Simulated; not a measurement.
Reactions of CH$_{4}$AlFSe (`C[Se][AlH][F]`).

Computed with an electronic-structure code on PBE0-D4/def2-TZVP structures; ΔE is electronic, products minus reactants. CBS: MP2 limit from def2 TZ/QZ plus the TZ coupled-cluster correction, frozen cores. This one scheme is used for every species. Functionals use def2-TZVPP. For Br, Ga, Se outer-core shells are correlated without core-valence functions, which leaves a few kJ/mol of doubt a bond. Scalar relativity is left out up to krypton. One conformer a species, not always the lowest.

```json
{"reaction": "`C[Se][AlH][F]` + `[SiH3]Cl` → `[F][AlH][SiH2]Cl` + `C[SeH]`", "PBE-D4 (kJ/mol)": "106", "MP2/CBS(def2) (kJ/mol)": "132"}
{"reaction": "`C[Se][AlH][F]` + `C=N` → `C[Se]C=N` + `[F][AlH2]`", "PBE-D4 (kJ/mol)": "123", "MP2/CBS(def2) (kJ/mol)": "136"}
{"reaction": "`C[Se][AlH][F]` + `N=CNBCl` → `N=C[NH][AlH][F]` + `C[Se]BCl`", "PBE-D4 (kJ/mol)": "50", "MP2/CBS(def2) (kJ/mol)": "49"}
{"reaction": "`C[Se][AlH][F]` + `BO` → `O[BH][AlH][F]` + `C[SeH]`", "PBE-D4 (kJ/mol)": "147", "MP2/CBS(def2) (kJ/mol)": "170"}
{"reaction": "`C[Se][AlH][F]` + `C=N` → `C=NC` + `[F][AlH][SeH]`", "PBE-D4 (kJ/mol)": "0", "MP2/CBS(def2) (kJ/mol)": "5"}
{"reaction": "`C[Se][AlH][F]` + PH₃ → `C[Se]P` + `[F][AlH2]`", "PBE-D4 (kJ/mol)": "94", "MP2/CBS(def2) (kJ/mol)": "98"}
{"reaction": "`C[Se][AlH][F]` + `CSB(Cl)Cl` → `C[Se][Al]([F])[Cl]` + `CSBCl`", "PBE-D4 (kJ/mol)": "-73", "MP2/CBS(def2) (kJ/mol)": "-83"}
{"reaction": "`C[Se][AlH][F]` + `O[SiH3]` → `C[Se][SiH2]O` + `[F][AlH2]`", "PBE-D4 (kJ/mol)": "49", "MP2/CBS(def2) (kJ/mol)": "51"}
{"reaction": "`C[Se][AlH][F]` + HBr → `[F][AlH][Br]` + `C[SeH]`", "PBE-D4 (kJ/mol)": "-40", "MP2/CBS(def2) (kJ/mol)": "-47"}
{"reaction": "`C[Se][AlH][F]` + `[Cl][GaH2]` → `C[Se][GaH][Cl]` + `[F][AlH2]`", "PBE-D4 (kJ/mol)": "7", "MP2/CBS(def2) (kJ/mol)": "3"}
```

Task: Give the CCSD(T)/CBS values in the same order. (An estimate is asked.)

Result: the program gave: 121, 139, 51, 158, 3, 100, -85, 52, -46, 5 kJ/mol.

Largest T1 diagnostic: 0.014, for `O[BH][AlH][F]`.

Wall times of runs on species here (2 to 10 atoms): PBE-D4/def2-TZVPP single point (25 runs), 0.4 to 3.7 s each on 2 to 4 threads; PBE0-D4/def2-TZVPP single point (25 runs), 0.3 to 6 s each on 2 to 4 threads; CCSD(T)/def2-TZVPP single point (24 runs), 0.6 s to 2.7 min each on 2 to 4 threads, plus one NVIDIA H100 GPU for 2 of the runs; PBE0-D4/def2-TZVP vibrational analysis (24 runs), 3 s to 3 min each on 2 to 4 threads, plus one NVIDIA H100 GPU for one of the runs. They ran on various AMD EPYC, Arm Neoverse and Intel Xeon processors (where recorded). Some hosts and some GPUs were shared, so the times are rough. The program was a development build.
